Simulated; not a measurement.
Values are calculated unless marked as measured or tabulated.
Es23+, 76 electrons, occupied as [Xe] 4f14 5d8.

Code: a radial shooting solver on a logarithmic mesh with Libxc functionals. Model: scalar-relativistic Kohn-Sham, PBE, spin-polarised, spherical densities, finite nucleus; open shells are filled with parallel spins first (spin-orbit coupling, left out, can overturn this in heavy ions); Fermi nuclear charge, rms radius 5.85 fm (estimated from 0.836 A^(1/3) + 0.57 fm).

Energy parts (eV):
part                       energy
total                  -914523.83
kinetic                1112382.13
electron-nucleus      -2305748.25
Hartree                 292925.76
exchange-correlation    -14083.47

Orbitals (lengths in bohr, moments of r in powers of bohr; <r^-3> diverges for s and p1/2; r(max) is where P^2 peaks; r(90%) holds 90 % of the orbital's charge):
orbital  occ.  eigenvalue (eV)  r(90%)  <r^-3>    r(max)  <1/r>
1s up       1        -139546.6  0.0228       -  0.007065  140.8
1s down     1        -139546.6  0.0228       -  0.007065  140.8
2s up       1        -27307.72  0.0802       -   0.04297  33.25
2s down     1        -27307.09  0.0802       -   0.04297  33.25
2p up       3        -22162.65  0.0799   65330   0.03757  26.56
2p down     3        -22162.10  0.0799   65330   0.03757  26.56
3s up       1        -7466.642   0.194       -    0.1223  12.17
3s down     1        -7466.363   0.194       -    0.1223  12.17
3p up       3        -6061.653   0.207   16330    0.1269  10.31
3p down     3        -6061.352   0.207   16330    0.1269  10.31
3d up       5        -4977.242   0.195    1687    0.1041  9.478
3d down     5        -4976.758   0.195    1687    0.1041  9.478
4s up       1        -2379.541   0.405       -    0.2709  5.348
4s down     1        -2378.975   0.405       -    0.2709  5.347
4p up       3        -1920.120   0.444    4499    0.2929  4.612
4p down     3        -1919.607   0.444    4497    0.2930  4.612
4d up       5        -1506.070   0.468   431.4    0.2951  4.168
4d down     5        -1505.459   0.468   431.4    0.2951  4.168
4f up       7        -1086.522   0.470   99.97    0.2520  3.838
4f down     7        -1085.882   0.469   100.0    0.2520  3.839
5s up       1        -941.5672   0.788       -    0.5467  2.537
5s down     1        -939.0738   0.788       -    0.5461  2.541
5p up       3        -786.4568   0.877    1278    0.6056  2.208
5p down     3        -783.6097   0.877    1281    0.6051  2.210
5d up       5        -633.6265   0.976   114.4    0.6602  1.947
5d down     3        -630.7062   0.977   114.5    0.6598  1.947

The highest occupied level is 5d down at -630.71 eV. Spin moment in Bohr magnetons: 2. Summed over all electrons, <r^2> = 11.46 bohr^2, which gives a Langevin (diamagnetic) susceptibility term of -9.08 x 10^-6 cm^3/mol. The spin density at the nucleus is -68.79 e/bohr^3 (1s -2.27, 2s -21.74, 3s 3.61, 4s 19.13, 5s -67.53).

Run time: the run behind this took 0.29 s on one thread (processor not recorded).
